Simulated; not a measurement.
Values are calculated unless marked as measured or tabulated.
The nuclear charge of neutral lawrencium is varied continuously with 103 electrons held in [Rn] 5f14 7s2 7p1. Code: a radial shooting solver on a logarithmic mesh with Libxc functionals. Model: scalar-relativistic Kohn-Sham, PBE, spin-polarised, spherical densities, point nucleus; open shells are filled with parallel spins first (spin-orbit coupling, left out, can overturn this in heavy ions). By the Hellmann-Feynman theorem dE/dZ = E(electron-nucleus)/Z, the electronic potential at the nucleus. The scalar-relativistic energy here is not variational (the density holds large components alone), so the two differ by a part that grows with Z.

| Z | E (hartree) | E(electron-nucleus)/Z (hartree) | HOMO | e(HOMO) (eV) | <r> HOMO (bohr) |
|---|---|---|---|---|---|
| 102.8 | -37356.4021 | -945.307 | 7p | -1.207 | 5.569 |
| 102.9 | -37452.7185 | -947.071 | 7p | -1.647 | 5.341 |
| 103 | -37549.2194 | -948.837 | 7p | -2.112 | 5.148 |
| 103.1 | -37645.9053 | -950.606 | 7p | -2.599 | 4.980 |
| 103.2 | -37742.7764 | -952.378 | 7p | -3.107 | 4.832 |
| 103.3 | -37839.8332 | -954.153 | 7p | -3.635 | 4.700 |
| 103.4 | -37937.0759 | -955.932 | 7p | -4.182 | 4.580 |
| 103.5 | -38034.5050 | -957.713 | 7p | -4.747 | 4.472 |
| 103.6 | -38132.1208 | -959.498 | 7p | -5.329 | 4.372 |
| 103.7 | -38229.9237 | -961.286 | 7p | -5.927 | 4.280 |
| 103.8 | -38327.9140 | -963.078 | 7p | -6.542 | 4.194 |
| 103.9 | -38426.0923 | -964.873 | 7p | -7.171 | 4.114 |
| 104 | -38524.4587 | -966.672 | 7p | -7.815 | 4.039 |

The central difference of E at Z = 103 is -965.934 hartree, to compare with the third column; the second derivative is -18.5 hartree.

Run times: 13 timed runs behind this needed 0.43 to 0.45 s of wall time each (median 0.44 s), on one thread (processor not recorded).
